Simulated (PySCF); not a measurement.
C3H8OSi, SMILES C=C[SiH2]OC.

Geometry optimised at ωB97X-D3(BJ)/def2-SVP. One conformer was computed; it need not be the lowest.

Two levels are set side by side: TDDFT-PBE/def2-SVPD (PySCF) and TDDFT-ωB97X/def2-SVPD (PySCF). Vertical, same geometry. The lowest singlet is HOMO→LUMO 96 % with PBE and HOMO−2→LUMO 49 %, HOMO−3→LUMO 47 % with the other functional; states are paired by order. Differences are taken from unrounded values.

```tsv
quantity	TDDFT-ωB97X	TDDFT-PBE	TDDFT-PBE minus TDDFT-ωB97X
lowest singlet excitation (eV)	6.98	5.16	-1.81
lowest triplet excitation (TDA) (eV)	4.31	4.32	0.02
first bright state (f over 0.05) (eV)	7.29	6.76	-0.53
its oscillator strength	0.44	0.24	-0.20
```

Functionals without exact exchange tend to place singlet excitations lower, as here. Differences between two approximate levels are no errors against the true value.

Rough cost on one machine, each run with all the roots and properties that it gave: TDDFT-ωB97X against TDDFT-PBE about 7 times.
